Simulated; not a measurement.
Basis-set series for CH6O4Zr, SMILES `C[O][Zr]([OH])([OH])[OH]`. The species carries charge 0 and has multiplicity 1. Zr: def2 effective core potential. Geometry: relaxed with PBE0-D4/def2-TZVP. It is one conformer, not always the lowest.

| functional | basis | functions | energy (Eh) | HOMO (eV) | LUMO (eV) |
| --- | --- | --- | --- | --- | --- |
| PBE0-D4 | def2-TZVPP | 295 | -389.70312 | -7.89 | -0.03 |
| PBE0-D4 | def2-QZVPP | 546 | -389.72655 | -7.93 | -0.13 |
| ωB97M-V | def2-TZVPP | 295 | -389.88714 | -10.27 | 0.81 |
| ωB97M-V | def2-QZVPP | 546 | -389.90959 | -10.32 | 0.64 |

Q: Give the rows for def2-SVP. (An estimate is asked.)

A: the program gave:
```json
{"functional": "PBE0-D4", "basis": "def2-SVP", "functions": "131", "energy (Eh)": "-389.27767", "HOMO (eV)": "-7.69", "LUMO (eV)": "0.25"}
{"functional": "ωB97M-V", "basis": "def2-SVP", "functions": "131", "energy (Eh)": "-389.45049", "HOMO (eV)": "-10.07", "LUMO (eV)": "1.21"}
```

Positive LUMOs are unbound and depend on the basis.

Wall times of runs on this molecule (12 atoms): PBE0-D4/def2-SVP single point, 1.6 s; PBE0-D4/def2-QZVPP single point, 10 s; wB97M-V/def2-TZVPP single point, 17 s; PBE0-D4/def2-TZVP vibrational analysis, 3.7 min. They ran on 4 threads of Arm Neoverse V2. The hosts were shared, so the times are rough. The program was a development build.
